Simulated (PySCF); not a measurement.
Input for PySCF:
```python
from pyscf import gto, scf, dft, solvent

mol = gto.Mole()
mol.atom = '''
    N    -0.00300257   -0.00278217    1.30927041
    C     0.00324592    0.00300766   -1.41538575
    C     0.00158461    1.17076713    0.66910507
    C    -0.00464209   -1.17360018    0.66410906
    C    -0.00155375   -1.19967832   -0.71622101
    C     0.00482705    1.20271135   -0.71110135
    H     0.00572175    0.00530176   -2.49497163
    H     0.00261701    2.07147618    1.26547810
    H    -0.00840101   -2.07683562    1.25663777
    H    -0.00287879   -2.14464987   -1.23615694
    H     0.00852759    2.14988403   -1.22700500
    H    -0.00533904   -0.00494713    2.32808872
'''
mol.basis = '6-31g'
mol.charge = 1
mol.verbose = 4
mol.build()

mf = dft.RKS(mol)
mf.xc = 'pbe'
mf = mf.PCM()
mf.with_solvent.method = 'IEF-PCM'
mf.with_solvent.eps = 7.4257
mf.kernel()
```

### Question
What does this run give for the number of basis functions, HOMO energy, Mulliken (on the basis functions themselves) charges in atom order, HOMO-LUMO gap, total energy?

### Answer

The number of basis functions is 66 and the HOMO energy is -8.31 eV. The Mulliken (on the basis functions themselves) charges in atom order is N1 -0.60, C2 -0.07, C3 0.17, C4 0.17, C5 -0.15, C6 -0.15, H7 0.23, H8 0.26, H9 0.26, H10 0.23, H11 0.23, H12 0.43. The HOMO-LUMO gap is 4.69 eV and the total energy is -248.3626 Eh.
